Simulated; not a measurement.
Results of a calculation; reference values are marked as such.
All-electron atom: Hs15+ in [Rn] 5f7. Code: a radial shooting solver on a logarithmic mesh with Libxc functionals. Model: scalar-relativistic Kohn-Sham, OLYP, spin-polarised, spherical densities, finite nucleus; open shells are filled with parallel spins first (spin-orbit coupling, left out, can overturn this in heavy ions); Fermi nuclear charge, rms radius 5.97 fm (estimated from 0.836 A^(1/3) + 0.57 fm).

Normalised radial functions P(r) = r R(r), r in bohr:

r           5d up  5f down    6d up
0.001463   0.0002   0.0000   0.0001
0.002254   0.0006   0.0000   0.0003
0.003472   0.0018   0.0000   0.0009
0.005305   0.0052   0.0001   0.0027
0.008171   0.0154   0.0002   0.0081
0.01259    0.0437   0.0011   0.0228
0.01939    0.1150   0.0051   0.0601
0.02963    0.2639   0.0202   0.1378
0.04563    0.5008   0.0735   0.2606
0.07029    0.6509   0.2231   0.3352
0.1074     0.3009   0.5095   0.1441
0.1654    -0.6034   0.7751  -0.3253
0.2548    -0.7547   0.4780  -0.3426
0.3925     0.6747  -0.5785   0.4382
0.5998     1.5164  -1.3313   0.4583
0.9239     0.7369  -0.9551  -0.7527
1.423      0.0977  -0.2618  -0.9825
2.175      0.0026  -0.0211  -0.2770
3.35       0.0000  -0.0002  -0.0118

5d up: eigenvalue -524.80 eV, 2 radial nodes at r = 0.126, 0.330 bohr, <r> = 0.615 bohr, 90 % of the charge inside 0.880 bohr. 5f down (empty): eigenvalue -331.84 eV, 1 radial node at r = 0.317 bohr, <r> = 0.708 bohr, 90 % of the charge inside 1.05 bohr. 6d up (empty): eigenvalue -232.85 eV, 3 radial nodes at r = 0.124, 0.315, 0.717 bohr, <r> = 1.25 bohr, 90 % of the charge inside 1.76 bohr.

Cost: the run behind this took 0.45 s on one thread (processor not recorded).
